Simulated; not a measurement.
Dispersion coefficients C6 (hartree bohr^6) between ground-configuration atoms and ions, from the Casimir-Polder integral (3/pi) of alpha_A(iw) alpha_B(iw). All-electron calculation, scalar-relativistic Kohn-Sham, LDA (Slater exchange, VWN5 correlation), spin-polarised, spherical densities, finite nucleus; open shells are filled with parallel spins first (spin-orbit coupling, left out, can overturn this in heavy ions); Fermi nuclear charge, rms radius of each element as measured or else 0.836 A^(1/3) + 0.57 fm. Program: a radial shooting solver on a logarithmic mesh with Libxc functionals. Response by self-consistent Sternheimer equations with the Hartree and adiabatic LDA kernel, the relativistic mass of each level held fixed and spin-orbit coupling left out. For heavy and open-shell atoms this level of theory can miss by tens of per cent.

C6,Ni,C+,Sc+,Tc,At3+,Zn+,Cd2+,Es3+
Ni,343.7,,,,,,,
C+,66.90,14.63,,,,,,
Sc+,339.8,63.16,344.4,,,,,
Tc,539.8,103.4,539.2,851.6,,,,
At3+,140.0,32.51,129.8,215.2,76.67,,,
Zn+,148.7,30.87,143.6,231.6,67.62,66.93,,
Cd2+,78.75,19.02,72.30,120.8,46.61,39.23,29.02,
Es3+,102.0,24.81,93.56,156.4,61.53,51.24,38.57,51.42

Static polarisabilities (bohr^3): Ni ([Ar] 3d8 4s2) 43.90, C+ ([He] 2s2 2p1) 6.099, Sc+ ([Ar] 3d1 4s1) 52.71, Tc ([Kr] 4d5 5s2) 75.86, At3+ ([Hg] 6p2) 11.05, Zn+ ([Ar] 3d10 4s1) 16.02, Cd2+ ([Kr] 4d10) 5.672, Es3+ ([Rn] 5f10) 7.254. The combination rule 2 Ca Cb / ((alpha_b/alpha_a) Ca + (alpha_a/alpha_b) Cb) gives 229.5 for Tc-Zn+, against 231.6 from the integral.

Cost: 8 timed runs behind this took 0.2 to 3.4 s of wall time each (median 0.95 s), on one thread (processor not recorded).
